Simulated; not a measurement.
Reactions of `C[NH][SnH]([F])[O]C`.

Computed with an electronic-structure code on PBE0-D4/def2-TZVP structures; ΔE is electronic, products minus reactants. CCSD(T)/CBS is the MP2 limit (def2-TZVPP, def2-QZVPP) plus CCSD(T) − MP2 in def2-TZVPP, frozen cores. This one scheme is used for every species. Functionals use def2-TZVPP. B3LYP here is the variant with VWN-RPA as its local correlation; programs differ in this. Triplets are unrestricted, without spin–orbit coupling. def2 core potentials past Kr. For Br, Ge, Sn outer-core shells are correlated without core-valence functions, which leaves a few kJ/mol of doubt a bond. Scalar relativity is left out up to krypton. One conformer a species, not always the lowest.

```json
{"reaction": "`C[NH][SnH]([F])[O]C` + `OB(O)Br` → `COB(O)Br` + `C[O][SnH]([NH2])[F]`", "CCSD/CBS(def2) (kJ/mol)": "8", "B3LYP-D4 (kJ/mol)": "4"}
{"reaction": "`C[NH][SnH]([F])[O]C` + `C=C(F)C(F)F` → `C[NH][SnH2][O]C` + `F/C=C(\\F)C(F)F`", "CCSD/CBS(def2) (kJ/mol)": "176", "B3LYP-D4 (kJ/mol)": "163"}
{"reaction": "`C[NH][SnH]([F])[O]C` + NH₃ → `C[O][SnH]([NH2])[F]` + CH₃NH₂", "CCSD/CBS(def2) (kJ/mol)": "-1", "B3LYP-D4 (kJ/mol)": "-2"}
{"reaction": "`C[NH][SnH]([F])[O]C` + `C[CH2][Ge][OH]` → `C[CH2][Ge][O]C` + `C[O][SnH]([NH2])[F]`", "CCSD/CBS(def2) (kJ/mol)": "8", "B3LYP-D4 (kJ/mol)": "3"}
{"reaction": "`C[NH][SnH]([F])[O]C` + `C=C(N)O` → `C[O][SnH]([NH2])[F]` + `C=C(O)NC`", "CCSD/CBS(def2) (kJ/mol)": "-20", "B3LYP-D4 (kJ/mol)": "-21"}
{"reaction": "`C[NH][SnH]([F])[O]C` → `[CH2]` (triplet) + `C[O][SnH]([NH2])[F]`", "CCSD/CBS(def2) (kJ/mol)": "380", "B3LYP-D4 (kJ/mol)": "386"}
```

Give the CCSD(T)/CBS values in the same order. (Estimate.)

Computed: 8, 176, 0, 8, -20, 391 kJ/mol.

Largest T1 diagnostic: 0.014, for `C[CH2][Ge][O]C`.

Wall-clock times of runs on species here (3 to 14 atoms): PBE0-D4/def2-TZVPP single point (14 runs), 0.46 to 7.5 s each on 2 to 4 threads, plus one NVIDIA H100 GPU for 3 of the runs; PBE0-D4/def2-TZVP vibrational analysis (12 runs), 1.9 s to 3.7 min each on 2 to 4 threads, plus one NVIDIA H100 GPU for one of the runs. They ran on various AMD EPYC, Arm Neoverse and Intel Xeon processors (where recorded). Some hosts and some GPUs were shared, and the program was a development build.
